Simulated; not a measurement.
Reaction (ligand exchange at the Si–N bond): `N[SiH2]C=S` + HBr → `S=C[SiH2]Br` + NH₃

Isolated molecules relaxed with PBE0-D4/def2-TZVP; ΔE leaves out vibrations. CCSD(T)/CBS adds triple-zeta CCSD(T) − MP2 to the extrapolated MP2 energy (def2 sets, frozen cores). This one scheme is used for every species. Functionals use def2-TZVPP. For Br outer-core shells are correlated without core-valence functions, which leaves a few kJ/mol of doubt a bond. Scalar relativity is left out up to krypton. Each species was taken in one conformer, which may not be the lowest.

| level | ΔE (eV) |
| --- | --- |
| PBE-D4 | -0.48 |
| revPBE | -0.53 |
| RPA@PBE/def2-TZVPP | -0.44 |
| CCSD/def2-TZVPP | -0.43 |

Q: What does CCSD(T)/CBS give? (Estimate.)

A: the program gave: -0.48 eV. The listed levels differ from it by 0.00, -0.05, 0.04, 0.05 eV.

Largest T1 diagnostic among the species: 0.014.

At CCSD(T), def2-SVP lies +0.07 eV from the extrapolated value and def2-TZVPP +0.04 eV. Leaving LDA and LC-ωPBE aside and taking each functional with its dispersion term where it has one, the values, not all of them listed here, spread over 0.12 eV, from HSE06-D4 to CAM-B3LYP-D4. LDA lies +0.14 eV from PBE without D4.

CCSD(T)/CBS has its own doubt, a few kJ/mol and more with outer-core shells, so smaller differences from it don't rank the levels.

Wall-clock times of runs on species here (2 to 9 atoms): CCSD(T)/def2-SVP single point (4 runs), 0.45 to 6 s each; PBE-D4/def2-TZVPP single point (4 runs), 0.55 to 3.9 s each; B3LYP-D4/def2-TZVPP single point (4 runs), 0.55 to 8 s each; PBE0-D4/def2-TZVP vibrational analysis (4 runs), 3.5 s to 3 min each. They ran on 2 threads of AMD EPYC 7R13 or Arm Neoverse V1. The hosts were shared, and the program was a development build.
